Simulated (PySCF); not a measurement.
H₅PSi, charge +2, singlet, at a GFN2-xTB geometry of the parent state (a state made from the parent by changing its charge); HF/STO-3G (PySCF).

PySCF was given this input:
```python
from pyscf import gto, scf

mol = gto.Mole()
mol.atom = '''
    Si   -1.05846784    0.09179922    0.22155758
    P     1.09953350   -0.07240592   -0.33991659
    H    -1.78374110   -0.88506019   -0.58934952
    H    -1.47836332    1.45493704   -0.09998404
    H    -1.30634760   -0.17269873    1.64099048
    H     1.32050240   -1.26744102    0.31993206
    H     1.57349692    0.67116259    0.72535376
'''
mol.basis = 'sto-3g'
mol.charge = 2
mol.verbose = 5
mol.build()

mf = scf.RHF(mol)
mf.kernel()
mf.analyze()
```

Output, abridged:

```
PySCF version 2.14.0

[INPUT] verbose = 5
[INPUT] max_memory = 4000
[INPUT] num. atoms = 7
[INPUT] num. electrons = 32
[INPUT] charge = 2
[INPUT] spin (= nelec alpha-beta = 2S) = 0
[INPUT] symmetry False subgroup None
[INPUT] Mole.unit = angstrom
[INPUT] Symbol           X                Y                Z      unit          X                Y                Z       unit  Magmom
[...]
[INPUT] ---------------- BASIS SET ----------------
[INPUT] l, kappa, [nprim/nctr], expnt,             c_1 c_2 ...
[INPUT] H
[...]
                                0.62391373        0.53532814
                                0.1688554         0.44463454
[INPUT] P
[...]
                                85.31338559       0.5353281423
                                23.08913156       0.4446345422
[...]
                                6.514182577       0.3995128261
                                2.118614352       0.7001154689
[...]
                                0.4863213771      0.2255954336
                                0.1903428909      0.900398426
[...]
                                6.514182577       0.6076837186
                                2.118614352       0.3919573931
[...]
                                0.4863213771      0.5951670053
                                0.1903428909      0.462001012
[INPUT] Si
[...]
                                74.28083305       0.5353281423
                                20.10329229       0.4446345422
[...]
                                5.389706871       0.3995128261
                                1.752899952       0.7001154689
[...]
                                0.4125648801      0.2255954336
                                0.1614750979      0.900398426
[...]
                                5.389706871       0.6076837186
                                1.752899952       0.3919573931
[...]
                                0.4125648801      0.5951670053
                                0.1614750979      0.462001012

nuclear repulsion = 91.4629947214219
number of shells = 15
number of NR pGTOs = 69
number of NR cGTOs = 23
basis = sto-3g
ecp = {}

******** <class 'pyscf.scf.hf.RHF'> ********
method = RHF
initial guess = minao
damping factor = 0
level_shift factor = 0
DIIS = <class 'pyscf.scf.diis.CDIIS'>
diis_start_cycle = 1
diis_space = 8
diis_damp = 0
SCF conv_tol = 1e-09
SCF conv_tol_grad = None
SCF max_cycles = 50
direct_scf = True
direct_scf_tol = 1e-13
Set gradient conv threshold to 3.16228e-05
Initial guess from minao.
[...]
converged SCF energy = -624.574798867076
Total Energy =                        -624.574798867076197
[...]
1 P 1s           0.00000   0.00384  -0.00052  -0.00000  -0.00110
1 P 2s          -0.00000  -0.04238   0.00605   0.00000   0.01180
1 P 3s          -0.00000  -0.27900  -0.04372  -0.00000   0.37606
1 P 2px          0.00025   0.00776  -0.01744  -0.00230  -0.00005
1 P 2py          0.00191   0.00075   0.00199  -0.01765   0.00350
1 P 2pz          0.00040  -0.00843   0.00139  -0.00369  -0.01670
1 P 3px         -0.01000  -0.54201   0.56874   0.08537   0.04546
1 P 3py         -0.07666  -0.05964  -0.07272   0.65413  -0.10929
1 P 3pz         -0.01603   0.62339  -0.00719   0.13680   0.49424
2 H 1s          -0.51223  -0.06427  -0.09305   0.09050   0.10144
3 H 1s           0.51223  -0.06427  -0.09305  -0.09050   0.10144
4 H 1s          -0.00000  -0.23235  -0.22174  -0.00000  -0.09228
5 H 1s           0.08882   0.09581  -0.15866   0.51122  -0.49222
6 H 1s          -0.08882   0.09581  -0.15866  -0.51122  -0.49222
               #21       #22       #23
0 Si 1s         -0.00060   0.00000   0.00104
0 Si 2s          0.00384  -0.00000  -0.00638
0 Si 3s         -0.25506   0.00000   0.44699
0 Si 2px        -0.00531  -0.00281   0.01261
0 Si 2py        -0.00337  -0.02150  -0.00347
0 Si 2pz         0.01945  -0.00450   0.00872
0 Si 3px         0.18375   0.09162  -0.44554
0 Si 3py         0.11045   0.70205   0.11876
0 Si 3pz        -0.64282   0.14682  -0.28986
1 P 1s          -0.00006   0.00000  -0.00002
1 P 2s           0.00066  -0.00000   0.00018
1 P 3s           0.03275   0.00000   0.04450
1 P 2px         -0.00300   0.00063  -0.00074
1 P 2py          0.00152   0.00482   0.00082
1 P 2pz         -0.00539   0.00101  -0.00344
1 P 3px          0.09167  -0.01682   0.00828
1 P 3py         -0.04267  -0.12885  -0.02063
1 P 3pz          0.14681  -0.02695   0.09346
2 H 1s          -0.00536   0.47596  -0.49141
3 H 1s          -0.00536  -0.47596  -0.49141
4 H 1s           0.64951  -0.00000  -0.05659
5 H 1s          -0.10129  -0.05468  -0.05425
6 H 1s          -0.10129   0.05468  -0.05425
 ** Mulliken pop on meta-lowdin orthogonal AOs  **
 ** Mulliken pop  **
[...]
 ** Mulliken atomic charges  **
charge of    0Si =      0.68679
charge of    1P =      1.02581
charge of    2H =     -0.00136
charge of    3H =     -0.00136
charge of    4H =      0.07348
charge of    5H =      0.10833
charge of    6H =      0.10833

WARN: System has nonzero charge 2; the dipole moment is origin-dependent.
Location of origin: [0. 0. 0.]

Dipole moment(X, Y, Z, Debye):  4.49647, -0.59608,  0.04434
```
